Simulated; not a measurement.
Task: Coulomb parameter of the 6d shell of the seaborgium ion Sg2+ in the model configuration [Rn] 5f14 6d3 7s1, as a second difference U = [E(n + 0.25) + E(n - 0.25) - 2 E(n)] / (0.25)^2 with all orbitals relaxed. "Bare": the charge of the atom changes with n. "Screened": the 7s shell takes up the change at fixed total charge, which measures U(6d,6d) + U(7s,7s) - 2 U(6d,7s). All-electron calculation, scalar-relativistic Kohn-Sham, LDA (Slater exchange, Perdew-Wang correlation), spin-unpolarised, spherical densities, finite nucleus; Fermi nuclear charge, rms radius 5.97 fm (estimated from 0.836 A^(1/3) + 0.57 fm). Program: a radial shooting solver on a logarithmic mesh with Libxc functionals. Estimate both.

Result: U(bare) = 9.902 eV, U(screened by 7s) = 0.403 eV, against the Slater integral F0(6d,6d) = 11.966 eV with frozen orbitals.

Time and hardware: 5 timed runs behind this took 0.24 to 0.25 s of wall time each (median 0.25 s), on one thread (processor not recorded).
